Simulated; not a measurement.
The gradient vanishes at this geometry of BH3N (point group Cs).

```xyz
5

B     -0.5007     0.0397     0.0081
N      0.8214    -0.2672    -0.0217
H     -1.3104    -0.8325    -0.0334
H     -0.8100     1.1923     0.0778
H      1.7997    -0.1323    -0.0308
```
Charge 0, spin multiplicity 2.

**Question.** Minimum or saddle, according to Hartree-Fock/def2-TZVP, unrestricted as run?

**Answer.** First-order saddle, 324i cm⁻¹. Harmonic wavenumbers (cm⁻¹): 324i, 430, 924, 1060, 1210, 1420, 2629, 2708, 3943. The lowest imaginary mode moves mainly H5. Stepping along it and relaxing lowers the energy by 1.04 kcal/mol: the bonds are kept (that point against this one: sorted bond angles differing by up to 26°; H–B–N–H torsions 92/93° against 1/179°), and the point group is then Cs (minimum). At the final point <S²> = 0.77.
